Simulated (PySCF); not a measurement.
C₂H₉AlN₂O, singlet, geometry from GFN2-xTB (such geometries of metal compounds can be far from the true shape); PySCF with B3LYP/6-31G, IEF-PCM(toluene).

The PySCF input:
```python
from pyscf import gto, scf, dft, solvent

mol = gto.M(
    atom='''
Al    0.14677599    0.35199866    0.27530252
N    -1.32596837   -0.58054063   -0.13463535
C    -2.68319046   -0.46392399    0.37086099
H    -1.25975724   -1.31912126   -0.82255644
H    -3.01417304   -1.38906939    0.85672115
H    -3.39317763   -0.22514640   -0.42939337
H    -2.71520426    0.33833776    1.10633537
N     1.69339446   -0.03984543   -0.53508555
C     2.02848859   -1.03558856   -1.53497360
H     2.50815096    0.50627621   -0.28095027
H     2.78674606   -1.73723797   -1.16827548
H     2.40787640   -0.57372936   -2.45393212
H     1.13472766   -1.60346094   -1.78551133
O     0.10906935    1.56276528    1.38214803
H     0.12039696    2.26482422    2.01416743
''',
    basis='6-31g',
    verbose=4,
)

mf = dft.RKS(mol)
mf.xc = 'b3lyp'
mf = mf.PCM()
mf.with_solvent.method = 'IEF-PCM'
mf.with_solvent.eps = 2.3741
mf.kernel()
```

Output, abridged:

```
PySCF version 2.14.0

[INPUT] verbose = 4
[INPUT] num. atoms = 15
[INPUT] num. electrons = 56
[INPUT] charge = 0
[INPUT] spin (= nelec alpha-beta = 2S) = 0
[INPUT] symmetry False subgroup None
[INPUT] Mole.unit = angstrom
[INPUT] Symbol           X                Y                Z      unit          X                Y                Z       unit  Magmom
[INPUT]  1 Al     0.146775990000   0.351998660000   0.275302520000 AA    0.277366422762   0.665181063614   0.520246364203 Bohr   0.0
[INPUT]  2 N     -1.325968370000  -0.580540630000  -0.134635350000 AA   -2.505717069136  -1.097062794882  -0.254423938185 Bohr   0.0
[INPUT]  3 C     -2.683190460000  -0.463923990000   0.370860990000 AA   -5.070495109446  -0.876689283715   0.700825701385 Bohr   0.0
[INPUT]  4 H     -1.259757240000  -1.319121260000  -0.822556440000 AA   -2.380596167038  -2.492777906491  -1.554406393597 Bohr   0.0
[INPUT]  5 H     -3.014173040000  -1.389069390000   0.856721150000 AA   -5.695961537648  -2.624960715117   1.618968338622 Bohr   0.0
[INPUT]  6 H     -3.393177630000  -0.225146400000  -0.429393370000 AA   -6.412176412701  -0.425465033932  -0.811435869004 Bohr   0.0
[INPUT]  7 H     -2.715204260000   0.338337760000   1.106335370000 AA   -5.130992423652   0.639365703999   2.090670851219 Bohr   0.0
[INPUT]  8 N      1.693394460000  -0.039845430000  -0.535085550000 AA    3.200051750256  -0.075296950016  -1.011165142712 Bohr   0.0
[INPUT]  9 C      2.028488590000  -1.035588560000  -1.534973600000 AA    3.833287881905  -1.956978756133  -2.900679712438 Bohr   0.0
[INPUT] 10 H      2.508150960000   0.506276210000  -0.280950270000 AA    4.739718393465   0.956723380283  -0.530919064923 Bohr   0.0
[INPUT] 11 H      2.786746060000  -1.737237970000  -1.168275480000 AA    5.266186832111  -3.282903976495  -2.207720695245 Bohr   0.0
[INPUT] 12 H      2.407876400000  -0.573729360000  -2.453932120000 AA    4.550226937804  -1.084191360022  -4.637259635073 Bohr   0.0
[INPUT] 13 H      1.134727660000  -1.603460940000  -1.785511330000 AA    2.144324503369  -3.030102028038  -3.374127406008 Bohr   0.0
[INPUT] 14 O      0.109069350000   1.562765280000   1.382148030000 AA    0.206111200084   2.953198376179   2.611881240307 Bohr   0.0
[INPUT] 15 H      0.120396960000   2.264824220000   2.014167430000 AA    0.227517280630   4.279897496082   3.806224811719 Bohr   0.0

nuclear repulsion = 294.710334947966
number of shells = 50
number of NR pGTOs = 192
number of NR cGTOs = 76
basis = 6-31g
ecp = {}

******** <class 'pyscf.solvent._attach_solvent.PCMRKS'> ********
method = PCMRKS
initial guess = minao
damping factor = 0
level_shift factor = 0
DIIS = <class 'pyscf.scf.diis.CDIIS'>
diis_start_cycle = 1
diis_space = 8
diis_damp = 0
SCF conv_tol = 1e-09
SCF conv_tol_grad = None
SCF max_cycles = 50
direct_scf = True
direct_scf_tol = 1e-13
XC library pyscf.dft.libxc version 7.1.2
    S. Lehtola, C. Steigemann, M. J. T. Oliveira, and M. A. L. Marques,  SoftwareX 7, 1–5 (2018)
XC functionals = b3lyp
    P. J. Stephens, F. J. Devlin, C. F. Chabalowski, and M. J. Frisch,  J. Phys. Chem. 98, 11623 (1994)
radial grids:
    Treutler-Ahlrichs [JCP 102, 346 (1995); DOI:10.1063/1.469408] (M4) radial grids

becke partition: Becke, JCP 88, 2547 (1988); DOI:10.1063/1.454033
pruning grids: <function nwchem_prune>
grids dens level: 3
symmetrized grids: False
atomic radii adjust function: <function treutler_atomic_radii_adjust>
small_rho_cutoff = 0
******** <class 'pyscf.solvent.pcm.PCM'> (In testing) ********

WARN: PCM is an experimental feature. It is still in testing.
Features and APIs may be changed in the future.

lebedev_order = 29 (302 grids per sphere)
eps = 2.3741
frozen = False
Set gradient conv threshold to 3.16228e-05
Initial guess from minao.
tot grids = 177576
PCM E_diel = -0.000411167331035982
Solvent Energy = -0.000411167331035982
init E= -509.162602061528
  HOMO = -0.271501918850099  LUMO = -0.0623233447072318  gap/eV = 5.69204
PCM E_diel = -0.00674651500946393
Solvent Energy = -0.00674651500946393
cycle= 1 E= -508.599255570717  delta_E= 0.563  |g|=    1  |ddm|= 3.43
  HOMO = -0.0934576668432854  LUMO = 0.0568298435885994  gap/eV = 4.08953
PCM E_diel = -0.00341184256605187
Solvent Energy = -0.00341184256605187
cycle= 2 E= -508.285243794345  delta_E= 0.314  |g|= 1.58  |ddm|= 1.92
  HOMO = -0.189815444769158  LUMO = 0.0128251343405592  gap/eV = 5.51413
PCM E_diel = -0.00420333410338143
Solvent Energy = -0.00420333410338143
cycle= 3 E= -508.799652266746  delta_E= -0.514  |g|= 0.126  |ddm|= 1.26
  HOMO = -0.205526797959823  LUMO = 0.0124879405631024  gap/eV = 5.93248
PCM E_diel = -0.004331250159382
Solvent Energy = -0.004331250159382
cycle= 4 E= -508.802205005212  delta_E= -0.00255  |g|= 0.0687  |ddm|= 0.15
  HOMO = -0.198491324552714  LUMO = 0.0141525986141147  gap/eV = 5.78634
PCM E_diel = -0.00426266381780686
Solvent Energy = -0.00426266381780686
cycle= 5 E= -508.803214600857  delta_E= -0.00101  |g|= 0.0115  |ddm|= 0.0544
  HOMO = -0.198806387335362  LUMO = 0.0141649190262085  gap/eV = 5.79524
PCM E_diel = -0.00425400070960344
Solvent Energy = -0.00425400070960344
cycle= 6 E= -508.803246233364  delta_E= -3.16e-05  |g|= 0.00174  |ddm|= 0.00952
  HOMO = -0.19870375235307  LUMO = 0.0141722753533691  gap/eV = 5.79265
PCM E_diel = -0.00425204647625497
Solvent Energy = -0.00425204647625497
cycle= 7 E= -508.803246928765  delta_E= -6.95e-07  |g|= 0.000171  |ddm|= 0.0017
  HOMO = -0.198719475827103  LUMO = 0.0141448222120482  gap/eV = 5.79233
PCM E_diel = -0.00425269102772624
Solvent Energy = -0.00425269102772624
cycle= 8 E= -508.803246935241  delta_E= -6.48e-09  |g|= 0.000106  |ddm|= 0.000329
  HOMO = -0.19872079102549  LUMO = 0.0141444924699725  gap/eV = 5.79236
PCM E_diel = -0.00425271800661352
Solvent Energy = -0.00425271800661352
cycle= 9 E= -508.803246937562  delta_E= -2.32e-09  |g|= 3.25e-05  |ddm|= 0.000107
  HOMO = -0.198720735921942  LUMO = 0.0141458777394174  gap/eV = 5.79240
PCM E_diel = -0.00425267922993332
Solvent Energy = -0.00425267922993332
cycle= 10 E= -508.803246937822  delta_E= -2.6e-10  |g|= 2.25e-06  |ddm|= 3.52e-05
  HOMO = -0.198721141266014  LUMO = 0.0141457859367131  gap/eV = 5.79240
PCM E_diel = -0.00425268289266042
Solvent Energy = -0.00425268289266042
Extra cycle  E= -508.80324693782  delta_E= 1.93e-12  |g|= 3.45e-06  |ddm|= 4.58e-06
converged SCF energy = -508.80324693782
```
